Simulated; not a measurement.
Values are calculated unless marked as measured or tabulated.
Species: the actinium ion Ac17+. Configuration: [Xe] 4f14 5d4 (the NIST ground configuration).

Code: a radial shooting solver on a logarithmic mesh with Libxc functionals. Model: scalar-relativistic Kohn-Sham, exchange-only LDA, spin-polarised, spherical densities, point nucleus; open shells are filled with parallel spins first (spin-orbit coupling, left out, can overturn this in heavy ions).

Energy parts (Ry):
total: -51174.3712
kinetic: 59489.8411
electron-nucleus: -127238.2279
Hartree: 17395.8208
exchange: -821.8052

Orbitals (lengths in bohr, moments of r in powers of bohr; r(max) is where P^2 peaks):
orbital,occ.,eigenvalue (Ry),r(max)
1s up,1,-7892.310,0.008610
1s down,1,-7892.308,0.008610
2s up,1,-1477.194,0.05079
2s down,1,-1477.128,0.05079
2p up,3,-1244.340,0.04304
2p down,3,-1244.283,0.04304
3s up,1,-386.4699,0.1435
3s down,1,-386.4329,0.1435
3p up,3,-321.2898,0.1455
3p down,3,-321.2508,0.1455
3d up,5,-261.9745,0.1187
3d down,5,-261.9212,0.1187
4s up,1,-113.8142,0.3200
4s down,1,-113.7453,0.3200
4p up,3,-92.44664,0.3405
4p down,3,-92.37592,0.3405
4d up,5,-70.02873,0.3438
4d down,5,-69.94559,0.3438
4f up,7,-45.90132,0.3002
4f down,7,-45.80972,0.3001
5s up,1,-42.07130,0.6646
5s down,1,-41.71541,0.6626
5p up,3,-35.20054,0.7310
5p down,3,-34.79634,0.7286
5d up,4,-27.50506,0.8118
5d down,0,-27.07326,0.8092

The highest occupied level is 5d up at -374.23 eV. Summed over all electrons, <r^2> = 13.85 bohr^2, which gives a Langevin (diamagnetic) susceptibility term of -11 x 10^-6 cm^3/mol. The density falls to 0.001 e/bohr^3 at r = 1.90 bohr.

Timing: the run behind this took 0.3 s on one thread (processor not recorded).
